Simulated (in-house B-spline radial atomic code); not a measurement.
The outermost shell (largest non-relativistic mean radius) with and without relativity; Dirac values are averaged over j. Computed with a radial B-spline atomic code at the basis-set limit: non-relativistic Hartree-Fock and Dirac-Hartree-Fock, averages of the configuration (point nuclei without relativity, finite nuclei with it).

```
 ion           configuration  outermost shell  radius non-relativistic (bohr)  radius Dirac (bohr)  radius change (%)  level non-relativistic (eV)  level Dirac (eV)  spin-orbit splitting (eV)
Ac4+  [Xe] 4f14 5d10 6s2 6p5               6p                          1.9413               1.8702            -3.6624                      -56.515           -58.287                     8.0246
Th4+  [Xe] 4f14 5d10 6s2 6p6                ?                               ?                    ?                  ?                            ?                 ?                          ?
Pa4+                [Rn] 5f1                ?                               ?                    ?                  ?                            ?                 ?                          ?
 U4+                [Rn] 5f2               6p                          1.8063               1.7257            -4.4631                      -61.837           -64.694                     10.684
Np4+                [Rn] 5f3               6p                          1.7752               1.6899            -4.8048                      -63.005           -66.298                     11.517
Pu4+                [Rn] 5f4               6p                          1.7464               1.6568            -5.1298                      -64.112           -67.832                     12.378
```

Task: Fill in the row of Th4+.

Result: outermost shell: 6p; radius non-relativistic (bohr): 1.8769; radius Dirac (bohr): 1.8076; radius change (%): -3.6923; level non-relativistic (eV): -59.266; level Dirac (eV): -61.178; spin-orbit splitting (eV): 9.0892.

Task: Fill in the row of Pa4+.

Result: outermost shell: 6p; radius non-relativistic (bohr): 1.84; radius Dirac (bohr): 1.7646; radius change (%): -4.0965; level non-relativistic (eV): -60.596; level Dirac (eV): -62.997; spin-orbit splitting (eV): 9.8771.

Task: Which member changes most?

Result: Plutonium (Pu4+): its 6p shell contracts by 5.1 %.

Timing: 12 timed runs behind this took 0.09 to 2 s of wall time each (median 0.74 s), on one thread (processor not recorded).
